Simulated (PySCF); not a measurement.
A GIAO shielding run with PySCF (density fitting, non-relativistic, gas phase) on SMILES C[Si@@]([C@@H](C=C)C)(O)[SiH2]N, C$_{5}$H$_{15}$NOSi$_{2}$:

```
$ OMP_NUM_THREADS=1 python probes_run.py task.json out

{"job": {"kind": "nmr", "xc": "PBE0", "basis": "pcSseg-1"}, "charge": 0, "multiplicity": 1}
C      2.092051     1.785805    -0.353776
C      1.671675     0.661331    -0.910929
C      1.190430    -0.561207    -0.211815
C      1.453353    -0.557283     1.289014
Si    -0.686250    -0.809337    -0.590501
C     -1.263418    -2.429294     0.242383
O     -0.642278    -1.043150    -2.217852
Si    -2.049996     0.962206    -0.021094
N     -1.081477     2.126735     0.798447
H      2.163496     1.916123     0.712878
H      2.410782     2.624524    -0.951244
H      1.633427     0.590356    -1.990765
H      1.720105    -1.410510    -0.658726
H      2.505457    -0.365428     1.496190
H      1.194637    -1.522581     1.717238
H      0.856019     0.204413     1.784716
H     -0.628172    -3.270771    -0.021362
H     -1.268860    -2.345073     1.323614
H     -2.276142    -2.676445    -0.065216
H     -1.411925    -1.313129    -2.709566
H     -3.105236     0.634237     0.949004
H     -2.787577     1.502068    -1.189260
H     -0.181841     2.365692     0.408418
H     -1.519997     2.950483     1.177759
```

Hardware: 1 thread of an Arm Neoverse N1, shared host. The job also computes population analyses, field gradients.

Question: How large is the calculation?

Answer: 88 electrons, 242 basis functions and 1296 auxiliary functions.

Question: How long does it take, and how much memory does it need?

Answer: 110 s of wall time, with 14 SCF cycles and 5 response iterations; peak memory 1.1 GiB. Times on a shared host scatter by some tens of per cent.
